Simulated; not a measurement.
Input: A basis named .json is the Basis Set Exchange file of that set.

Input:
```yaml
crystal:
  periodic: [false, false, false]
  atoms:
    - {symbol: In, position_ang: [0.00000000, 0.00000000, 0.00000000]}
basis:
  gaussian:
    orbitals: def2-TZVPPD.json
total_charge: 1
magnetization: {spin_polarized: false}
correlation: {method: ccsd_t, electrons: outside_noble_gas}
scf: {lower_state_search: full}
```

Problem. What final total energy does it print?

Solution. -189.05130 Eh (CCSD(T)/def2-TZVPPD). The basis has 56 functions.
